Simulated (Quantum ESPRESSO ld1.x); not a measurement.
Q: The mean radii <r> (bohr) of the occupied orbitals of an atom or ion are listed with their occupations. Method: scalar-relativistic Kohn-Sham, LDA (Slater exchange, VWN5 correlation), spin-polarised, spherical densities, point nucleus; computed with ld1.x of Quantum ESPRESSO 7.5.

orbital  occ.      <r>
1s          2  0.01387
2s          2  0.05825
2p          6  0.05414
3s          2   0.1494
3p          6   0.1530
3d         10   0.1389
4s          2   0.3068
4p          6   0.3232
4d         10   0.3237

Name the element and its charge. Open shells, if any, are filled with parallel spins first.

A: Z = 91, protactinium, charge +45: Pa45+ in [Kr] 4d10. The 1s radius gives Z: for a bare nucleus <r> = (2 gamma + 1)/(2Z) with gamma = sqrt(1 - (Z/c)^2), 0.01371 bohr for Z = 91, and screening makes it slightly larger (0.01387 here). The occupations add up to 46, and the charge is Z minus that.

Time and hardware: the run behind this took 0.88 s (wall time) on one thread (processor not recorded).
